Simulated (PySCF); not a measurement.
F4Se, singlet, at a GFN2-xTB geometry. This is a square pyramid with four equivalent fluorines, not the see-saw shape of real SeF4, which has two kinds of fluorine.

Here is a job for PySCF.
```python
from pyscf import gto, scf, dft

mol = gto.Mole()
mol.atom = '''
    Se   -0.00203224    0.00254110    0.35944284
    F     0.96817789    1.31904607   -0.34335275
    F     1.32333862   -0.96859697   -0.32517209
    F    -0.96433922   -1.32384594   -0.33559484
    F    -1.31949995    0.96379711   -0.35377550
'''
mol.basis = 'aug-cc-pvdz'
mol.verbose = 4
mol.build()

mf = dft.RKS(mol)
mf.xc = 'camb3lyp'
mf.kernel()
```

### Question
What does this run give for the HOMO energy, nuclear repulsion energy, total energy, Mulliken (on the basis functions themselves) charges in atom order?

### Answer

```yaml
HOMO energy: -12.72 eV
nuclear_repulsion_energy: 464.1244 Eh
total_energy: -2800.9404 Eh
Mulliken (on the basis functions themselves) charges in atom order: Se1 1.90, F2 -0.48, F3 -0.48, F4 -0.48, F5 -0.48
```

### Question
Roughly what does it cost on one core?

### Answer
roughly 30 core-seconds.
